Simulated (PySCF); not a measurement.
Molecule: SMILES C=C(C)[Se]CF, C4H7FSe.

Molfile (atoms numbered from 1):
```
C4H7FSe
     RDKit          3D

 13 12  0  0  0  0  0  0  0  0999 V2000
   -0.5818    1.2111   -0.0450 C   0  0  0  0  0  0  0  0  0  0  0  0
   -0.6248   -0.1035    0.1969 C   0  0  0  0  0  0  0  0  0  0  0  0
   -1.8731   -0.9289    0.1725 C   0  0  0  0  0  0  0  0  0  0  0  0
    0.9416   -1.1211    0.6239 Se  0  0  0  0  0  2  0  0  0  0  0  0
    2.2693    0.0129   -0.2063 C   0  0  0  0  0  0  0  0  0  0  0  0
    2.5566    1.1363    0.5131 F   0  0  0  0  0  0  0  0  0  0  0  0
   -1.4991    1.7402   -0.3217 H   0  0  0  0  0  0  0  0  0  0  0  0
    0.3357    1.7965    0.0359 H   0  0  0  0  0  0  0  0  0  0  0  0
   -2.0199   -1.4563    1.1297 H   0  0  0  0  0  0  0  0  0  0  0  0
   -2.7536   -0.2942   -0.0027 H   0  0  0  0  0  0  0  0  0  0  0  0
   -1.8265   -1.6984   -0.6147 H   0  0  0  0  0  0  0  0  0  0  0  0
    3.1784   -0.6013   -0.3037 H   0  0  0  0  0  0  0  0  0  0  0  0
    1.8947    0.3056   -1.1994 H   0  0  0  0  0  0  0  0  0  0  0  0
  1  2  2  0
  2  3  1  0
  2  4  1  0
  4  5  1  0
  5  6  1  0
  1  7  1  0
  1  8  1  0
  3  9  1  0
  3 10  1  0
  3 11  1  0
  5 12  1  0
  5 13  1  0
M  END
```

Geometry PBE0-D3(BJ)/def2-SVP throughout; GIAO in PySCF 2.14.0 with density-fitted response routines, gas phase, one conformer, non-relativistic; equivalent atoms averaged; basis pcSseg-1.

Question: How do the shifts δ (against TMS, Me2Se, CFCl3 at the same level) depend on the functional? (a selection of nuclei; ppm; last column core-seconds on shared hosts with different chips, so compare them loosely)

Answer: 
```tsv
functional	kind	C2	C1	C5	C3	Se4	F6	H8	H7	H9/H10/H11	core-s
HF	Hartree–Fock	155.6	122.2	80.4	25.0	368.2	-184.6	5.68	5.64	2.02	11
LDA	LDA	166.5	121.4	101.4	28.1	427.6	-246.1	5.59	5.54	2.12	26
PBE	GGA	158.9	116.2	97.5	28.1	382.3	-233.7	5.55	5.49	2.10	29
BLYP	GGA	162.1	115.3	99.3	28.3	372.2	-229.4	5.43	5.38	2.08	29
BP86	GGA	159.3	116.3	98.0	28.3	389.6	-234.3	5.55	5.49	2.11	29
OPBE	GGA	148.6	112.9	92.1	27.1	365.7	-225.0	5.66	5.60	2.10	29
KT2	GGA	149.5	109.8	94.3	28.0	369.1	-236.6	5.40	5.40	2.09	18
KT3	GGA	146.7	108.1	92.4	27.4	344.1	-224.7	5.40	5.39	2.06	19
B97-D	GGA	155.1	112.2	96.3	27.9	374.2	-223.7	5.47	5.42	2.10	19
B3LYP	global hybrid	162.1	118.7	95.4	27.6	385.5	-218.9	5.51	5.46	2.06	13
PBE0	global hybrid	158.6	120.0	92.7	27.3	392.7	-219.4	5.63	5.59	2.07	13
mPW1PW91	global hybrid	158.7	120.2	92.8	27.3	393.5	-218.4	5.63	5.58	2.07	12
WP04	global hybrid	160.5	119.5	97.4	27.7	371.2	-209.1	5.42	5.31	1.98	17
B97-2	global hybrid	155.5	117.0	92.2	27.2	384.2	-215.5	5.59	5.53	2.07	18
BHandHLYP	global hybrid	160.9	121.7	89.8	26.6	389.0	-204.7	5.58	5.54	2.04	18
CAM-B3LYP	range-separated hybrid	162.6	122.4	93.8	26.7	404.1	-213.2	5.60	5.52	2.02	23
wB97X-D	range-separated hybrid	158.3	121.6	91.9	27.0	401.9	-214.6	5.67	5.57	2.02	22
LC-wPBE	range-separated hybrid	158.6	126.6	90.6	25.8	419.1	-206.8	5.83	5.68	1.97	32
```

Question: Which nucleus among those listed moves most, in ppm?

Answer: Se4 (selenium bonded to 2 C): from 344.1 ppm with KT3 to 427.6 ppm with LDA. The smallest spread is 0.15 ppm, at H9/H10/H11. Proton shifts span only some 12 ppm, so a few tenths of a ppm matter as much there as several ppm in carbon.

Relativistic effects, spin–orbit coupling among them, are left out; they matter for Se and for the light atoms bonded to it.
